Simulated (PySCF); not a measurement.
CH$_{7}$Si$_{2}$, charge +1, singlet, at a GFN2-xTB geometry (a state made from the parent by changing its charge), with bond 4-1 at 2.0 times its length; BLYP/6-31G in PySCF.

Here is a job for PySCF.
```python
from pyscf import gto, scf, dft

mol = gto.M(
    atom='''
Si    1.622800    0.326181   -0.176232
C     0.090409   -0.652429   -0.483989
Si   -1.586038   -0.010797    0.389954
H     3.400848   -0.206774    2.069458
H     2.004163    1.466403   -0.998794
H    -0.132606   -0.691937   -1.553847
H     0.220634   -1.685346   -0.149059
H    -2.602477   -0.974977   -0.008188
H    -1.782920    1.334345   -0.141180
H    -1.275745   -0.008982    1.816285
''',
    basis='6-31g',
    charge=1,
    spin=0,
    verbose=4,
)

mf = dft.RKS(mol)
mf.xc = 'blyp'
mf.conv_tol = 1e-11
mf.kernel()
```

Predict the main parts of the log of this PySCF run.


```
PySCF version 2.14.0

[INPUT] verbose = 4
[INPUT] num. atoms = 10
[INPUT] num. electrons = 40
[INPUT] charge = 1
[INPUT] spin (= nelec alpha-beta = 2S) = 0
[INPUT] symmetry False subgroup None
[INPUT] Mole.unit = angstrom
[INPUT] Symbol           X                Y                Z      unit          X                Y                Z       unit  Magmom
[...]
nuclear repulsion = 136.277976314496
number of shells = 33
number of NR pGTOs = 142
number of NR cGTOs = 49
basis = 6-31g
ecp = {}

******** <class 'pyscf.dft.rks.RKS'> ********
method = RKS
initial guess = minao
damping factor = 0
level_shift factor = 0
DIIS = <class 'pyscf.scf.diis.CDIIS'>
diis_start_cycle = 1
diis_space = 8
diis_damp = 0
SCF conv_tol = 1e-11
SCF conv_tol_grad = None
SCF max_cycles = 50
direct_scf = True
direct_scf_tol = 1e-13
XC library pyscf.dft.libxc version 7.1.2
    S. Lehtola, C. Steigemann, M. J. T. Oliveira, and M. A. L. Marques,  SoftwareX 7, 1–5 (2018)
XC functionals = blyp
    A. D. Becke,  Phys. Rev. A 38, 3098 (1988)
    C. Lee, W. Yang, and R. G. Parr,  Phys. Rev. B 37, 785 (1988)
    B. Miehlich, A. Savin, H. Stoll, and H. Preuss,  Chem. Phys. Lett. 157, 200 (1989)
radial grids:
    Treutler-Ahlrichs [JCP 102, 346 (1995); DOI:10.1063/1.469408] (M4) radial grids

becke partition: Becke, JCP 88, 2547 (1988); DOI:10.1063/1.454033
pruning grids: <function nwchem_prune>
grids dens level: 3
symmetrized grids: False
atomic radii adjust function: <function treutler_atomic_radii_adjust>
small_rho_cutoff = 0
Set gradient conv threshold to 3.16228e-06
Initial guess from minao.
tot grids = 121136
init E= -620.859261257981
[...]
cycle= 1 E= -620.620315049114  delta_E= 0.239  |g|= 0.492  |ddm|= 2.63
[...]
cycle= 2 E= -619.84803337083  delta_E= 0.772  |g|= 1.32  |ddm|= 2.29
[...]
cycle= 3 E= -620.689240311134  delta_E= -0.841  |g|= 0.197  |ddm|= 2.03
[...]
cycle= 4 E= -620.653241992557  delta_E= 0.036  |g|= 0.25  |ddm|= 0.796
[...]
cycle= 5 E= -620.682288008144  delta_E= -0.029  |g|= 0.203  |ddm|= 0.869
[...]
cycle= 6 E= -620.708731976913  delta_E= -0.0264  |g|= 0.0723  |ddm|= 0.235
[...]
cycle= 7 E= -620.710885296846  delta_E= -0.00215  |g|= 0.0438  |ddm|= 0.0535
[...]
cycle= 8 E= -620.711866446214  delta_E= -0.000981  |g|= 0.0259  |ddm|= 0.0343
[...]
cycle= 9 E= -620.712329357493  delta_E= -0.000463  |g|= 0.00773  |ddm|= 0.0327
[...]
cycle= 10 E= -620.712374566656  delta_E= -4.52e-05  |g|= 0.000663  |ddm|= 0.0128
[...]
cycle= 11 E= -620.712374905613  delta_E= -3.39e-07  |g|= 6.47e-05  |ddm|= 0.00116
[...]
cycle= 12 E= -620.712374907954  delta_E= -2.34e-09  |g|= 3.37e-05  |ddm|= 7.6e-05
[...]
cycle= 13 E= -620.712374908827  delta_E= -8.73e-10  |g|= 1.97e-06  |ddm|= 6.49e-05
[...]
cycle= 14 E= -620.712374908825  delta_E= 1.59e-12  |g|= 1.82e-07  |ddm|= 3.72e-06
[...]
Extra cycle  E= -620.712374908828  delta_E= -2.73e-12  |g|= 6.68e-07  |ddm|= 1.48e-06
converged SCF energy = -620.712374908828
```
